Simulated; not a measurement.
Reactions of C$_{2}$H$_{5}$BBrCl, SMILES `BCC(Cl)Br`.

Isolated molecules relaxed with PBE0-D4/def2-TZVP; ΔE leaves out vibrations. CBS: MP2 limit from def2 TZ/QZ plus the TZ coupled-cluster correction, frozen cores. This one scheme is used for every species, atoms too. Functionals use def2-TZVPP. No spin–orbit coupling; open shells (•) take unrestricted orbitals. Spin–orbit coupling would lower the free atoms: a little for B, C, Cl; clearly for Br. For Br, Ge outer-core shells are correlated without core-valence functions, so the limit isn't a true one: a few kJ/mol of doubt a bond, and 10 to 20 or more in all where bonds break to atoms. Scalar relativity is left out up to krypton. Each species was taken in one conformer, which may not be the lowest.

| reaction | CCSD(T)/CBS(def2) (kJ/mol) |
| --- | --- |
| `BCC(Cl)Br` → B• + Br• + 2 C• + Cl• + 5 H• | 3461 |
| `BCC(Cl)Br` + H₂ → `CC(Cl)Br` + BH₃ | -12 |
| `BCC(Cl)Br` + H–F → `FC(Cl)Br` + `BC` | ? |
| `BCC(Cl)Br` + `[NH2][GeH3]` → `B[NH][GeH3]` + `CC(Cl)Br` | ? |
| `BCC(Cl)Br` + `[SiH3]N[SiH3]` → `BN([SiH3])[SiH3]` + `CC(Cl)Br` | -125 |
| `BCC(Cl)Br` + H–F → `BCC(F)Br` + HCl | 13 |

**Question.** Fill in the missing values. (Estimate.)

**Answer.** The program gave: `BCC(Cl)Br` + H–F → `FC(Cl)Br` + `BC`: +62.2 kJ/mol; `BCC(Cl)Br` + `[NH2][GeH3]` → `B[NH][GeH3]` + `CC(Cl)Br`: -147.0 kJ/mol.

Largest T1 diagnostic: 0.014, for B•.

Wall-clock times of runs on species here (2 to 12 atoms): PBE0-D4/def2-TZVPP single point (13 runs), 0.05 to 4.5 s each; PBE0-D4/def2-TZVP vibrational analysis (11 runs), 0.15 s to 3.5 min each. They ran on 2 to 4 threads of various Arm Neoverse processors (where recorded). Some hosts were shared with other jobs. The program was a development build.
